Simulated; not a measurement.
Coulomb parameter of the 5f shell of the neptunium ion Np2+ in the model configuration [Rn] 5f4 7s1, as a second difference U = [E(n + 0.5) + E(n - 0.5) - 2 E(n)] / (0.5)^2 with all orbitals relaxed. "Bare": the charge of the atom changes with n. "Screened": the 7s shell takes up the change at fixed total charge, which measures U(5f,5f) + U(7s,7s) - 2 U(5f,7s). Method: scalar-relativistic Kohn-Sham, BLYP, spin-unpolarised, spherical densities, finite nucleus; Fermi nuclear charge, rms radius 5.7436 fm; computed with a radial shooting solver on a logarithmic mesh with Libxc functionals.

case              configuration  E - E(n) (eV)
start              [Rn] 5f4 7s1          0.000
bare +0.5        [Rn] 5f4.5 7s1         -7.891
bare -0.5        [Rn] 5f3.5 7s1         11.068
screened +0.5  [Rn] 5f4.5 7s0.5         -1.011
screened -0.5  [Rn] 5f3.5 7s1.5          1.901

U(bare) = 12.707 eV, U(screened by 7s) = 3.563 eV, against the Slater integral F0(5f,5f) = 18.175 eV with frozen orbitals.

Run times: 5 timed runs behind this took 0.18 to 0.22 s of wall time each (median 0.21 s), on one thread (processor not recorded).
